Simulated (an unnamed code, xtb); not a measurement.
# Relative energy of two isomers of C3H5Ge−

Structure a: `[H]/[Ge-]=[CH]\C=C`, a singlet. Structure b: `C1=[CH][GeH-][CH2]1`, a singlet. Both are isolated ions in the gas phase, relaxed with PBE0-D3(BJ)/def2-SVPD; the shapes shown needn't be the lowest conformers.

a (Å):

```yaml
atoms:
  - { symbol: C, position_ang: [-0.3633, -1.9443, -0.3647] }
  - { symbol: C, position_ang: [-0.2613, -0.8052, 0.3768] }
  - { symbol: C, position_ang: [-0.0637, -0.6723, 1.7878] }
  - { symbol: Ge, position_ang: [0.0737, 0.8963, 2.7872] }
  - { symbol: H, position_ang: [-0.2966, -2.9344, 0.0977] }
  - { symbol: H, position_ang: [-0.5150, -1.9060, -1.4467] }
  - { symbol: H, position_ang: [-0.3394, 0.1473, -0.1680] }
  - { symbol: H, position_ang: [-0.1045, 1.9071, 1.5289] }
  - { symbol: H, position_ang: [0.0143, -1.6284, 2.3317] }
```

b (Å):

```xyz
9

C     0.0363   -1.5326    0.3202
C     0.4877   -0.3973   -0.2519
C    -0.5723   -1.1987    1.6521
Ge    0.1806    0.7524    1.3993
H     0.1179   -2.5575   -0.0980
H     0.9683   -0.3502   -1.2402
H    -1.2101    1.4488    0.9345
H    -0.2043   -1.8015    2.5026
H    -1.6761   -1.2379    1.6521
```

Quicker runs give these differences E(b) − E(a): GFN2-xTB −3.2 kcal/mol; HF/STO-3G −32.4 kcal/mol (at GFN2-xTB geometries); r2SCAN-D4/def2-SVPD +6.5 kcal/mol (at GFN2-xTB geometries).

Problem. Estimate E(b) − E(a) at the level CCSD(T)/def2-SVPD + ΔMP2/def2-TZVPPD.

Solution. Calculated at CCSD(T)/def2-SVPD + ΔMP2/def2-TZVPPD: E(b) − E(a) = +3.9 kcal/mol, so structure a lies lower.

How the difference moves with the method:

| level | geometry | E(b) − E(a) (kcal/mol) | departure from the last row (kcal/mol) | job, with rough time for the two |
| --- | --- | --- | --- | --- |
| GFN2-xTB | GFN2-xTB | −3.2 | −7.1 | optimisation |
| HF/STO-3G | GFN2-xTB | −32.4 | −36.3 | single point, 1.4 s |
| r2SCAN-D4/def2-SVPD | GFN2-xTB | +6.5 | +2.6 | single point, 10 s |
| PBE0-D3(BJ)/def2-SVPD | PBE0-D3(BJ)/def2-SVPD | +4.3 | +0.4 | optimisation, 2.2 min |
| HF/def2-SVPD | PBE0-D3(BJ)/def2-SVPD | +5.6 | +1.7 | part of the CCSD(T) run |
| MP2/def2-SVPD | PBE0-D3(BJ)/def2-SVPD | +5.6 | +1.7 | part of the CCSD(T) run |
| CCSD(T)/def2-SVPD | PBE0-D3(BJ)/def2-SVPD | +6.0 | +2.1 | single point |
| CCSD(T)/def2-SVPD + ΔMP2/def2-TZVPPD | PBE0-D3(BJ)/def2-SVPD | +3.9 |  | single point, 2 min |

As drawn, b has 2 C–Ge in place of 1 C=Ge. Structure a has no ring, b a 4-membered ring.

GFN2-xTB, HF/STO-3G put the two in the other order. The largest departure from CCSD(T)/def2-SVPD + ΔMP2/def2-TZVPPD is that of HF/STO-3G, 36.3 kcal/mol. The last row adds to CCSD(T) the change of the MP2 difference between the two basis sets, here −2.1 kcal/mol.

With harmonic frequencies from PBE0-D3(BJ)/def2-SVPD (ideal gas, rigid rotor, one conformer each, 298.15 K, 1 atm): the zero-point term adds −0.3 kcal/mol; ΔH is +3.3 and ΔG +4.1 kcal/mol.

The correlated steps freeze 12 core orbitals; the filled d shell of Ge is correlated, in a basis made for valence electrons. Mirror images aren't counted in ΔG. Programs: unnamed code, xtb 6.7.1; the last row on 2 threads of Intel(R) Xeon(R) Processor @ 2.50GHz (Skylake/Cascade Lake) on a shared host.
